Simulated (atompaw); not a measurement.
## Scattering properties, PAW (atompaw) potential for carbon

```json
{"Element": "carbon (C)", "Generator": "atompaw 4.2.0.5", "Type": "PAW", "Functional": "LDA (PW92)", "Relativity": "scalar-relativistic", "Frozen core": "[He]", "Valence charge": "4", "Reference configuration": "2s2 2p2", "Partial waves": "2s (bound): rc 1.20 bohr; 2s channel at 0.35 Ry: rc 1.20 bohr; 2p (bound): rc 1.50 bohr; 2p channel at 0.05 Ry: rc 1.50 bohr; 3d channel at 0.5 Ry: rc 1.50 bohr; 3d channel at 2.25 Ry: rc 1.50 bohr", "Local potential": "bessel scheme, radius 1.45 bohr", "Core correction": "smooth core density matched at 0.90 bohr", "Augmentation charge": "sinc compensation charge, radius 1.45 bohr; PAW radius 1.50 bohr; waves and projectors: custom polynom gramschmidtortho"}
```

The phase is arctan(r·u′/u) with u = r·R(r), unwrapped; energies in Ry, scanned from -3 to 5 Ry. A pole is an energy at which the radial function vanishes at the test radius. The pseudo phase is shifted by a multiple of π to meet the all-electron one at the reference energy, and phase errors are pseudo minus all-electron; the curves can meet again beyond the range given. Levels narrower than the energy grid can be missing from the lists of poles.

```
channel  radius (bohr)  reference energy (Ry)  poles, all-electron  poles, pseudo  unbroken range about the reference energy with phases within 0.05 rad  phase error 1 Ry above the reference energy (rad)
      s           1.51                  -1.00                 2.45           2.45                                                        the whole range                                             +0.000
      p           1.51                  -0.40                 2.17           2.17                                                        the whole range                                             +0.000
      d           1.51                   0.50                 none           none                                                        the whole range                                             +0.000
```

Phases in the p channel:

```json
{"E (Ry)": "-3.00", "all-electron": "1.103", "pseudo": "1.103"}
{"E (Ry)": "-2.52", "all-electron": "1.036", "pseudo": "1.036"}
{"E (Ry)": "-2.04", "all-electron": "0.937", "pseudo": "0.937"}
{"E (Ry)": "-1.56", "all-electron": "0.774", "pseudo": "0.774"}
{"E (Ry)": "-1.08", "all-electron": "0.480", "pseudo": "0.480"}
{"E (Ry)": "-0.60", "all-electron": "-0.050", "pseudo": "-0.050"}
{"E (Ry)": "-0.12", "all-electron": "-0.677", "pseudo": "-0.677"}
{"E (Ry)": "0.36", "all-electron": "-1.082", "pseudo": "-1.082"}
{"E (Ry)": "0.84", "all-electron": "-1.302", "pseudo": "-1.302"}
{"E (Ry)": "1.32", "all-electron": "-1.432", "pseudo": "-1.432"}
{"E (Ry)": "1.80", "all-electron": "-1.519", "pseudo": "-1.519"}
{"E (Ry)": "2.28", "all-electron": "-1.584", "pseudo": "-1.584"}
{"E (Ry)": "2.76", "all-electron": "-1.636", "pseudo": "-1.636"}
{"E (Ry)": "3.24", "all-electron": "-1.682", "pseudo": "-1.682"}
{"E (Ry)": "3.72", "all-electron": "-1.725", "pseudo": "-1.725"}
{"E (Ry)": "4.20", "all-electron": "-1.769", "pseudo": "-1.768"}
{"E (Ry)": "4.68", "all-electron": "-1.815", "pseudo": "-1.813"}
```

The atompaw run behind this needed 1.7 s on one thread (processor not recorded).
